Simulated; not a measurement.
The numbers below are computed, except where a source is named.
The rubidium ion Rb3+, 34 electrons, occupied as [Ar] 3d9 4s2 4p4 5s1 (not the ground configuration).

Code: a radial shooting solver on a logarithmic mesh with Libxc functionals. Model: scalar-relativistic Kohn-Sham, exchange-only B88, spin-polarised, spherical densities, point nucleus; open shells are filled with parallel spins first (spin-orbit coupling, left out, can overturn this in heavy ions).

Energy parts (hartree):
part                   energy
total             -2972.75771
kinetic            3046.52096
electron-nucleus  -7100.27994
Hartree            1178.34663
exchange            -97.34536

Orbitals (lengths in bohr, moments of r in powers of bohr):
orbital	occ.	eigenvalue (hartree)	<r>
1s up	1	-554.8783	0.04029
1s down	1	-554.8675	0.04029
2s up	1	-76.14930	0.1778
2s down	1	-76.09587	0.1778
2p up	3	-67.77584	0.1551
2p down	3	-67.73076	0.1550
3s up	1	-13.06241	0.5060
3s down	1	-12.98007	0.5063
3p up	3	-10.37249	0.5122
3p down	3	-10.28871	0.5125
3d up	5	-5.94024	0.5099
3d down	4	-5.84989	0.5101
4s up	1	-2.69054	1.330
4s down	1	-2.57127	1.332
4p up	3	-2.00899	1.481
4p down	1	-1.89102	1.486
4d up	0	-1.05520	1.977
4d down	0	-0.94535	2.001
5s up	1	-0.89444	3.069
5s down	0	-0.79997	3.128
5p up	0	-0.71388	3.491

The highest occupied level is 5s up at -24.339 eV. The configuration is held as typed, so some empty levels lie below it. The density falls to 0.001 e/bohr^3 at r = 4.09 bohr.

The calculation behind this took 0.19 s (wall time) on one thread (processor not recorded).
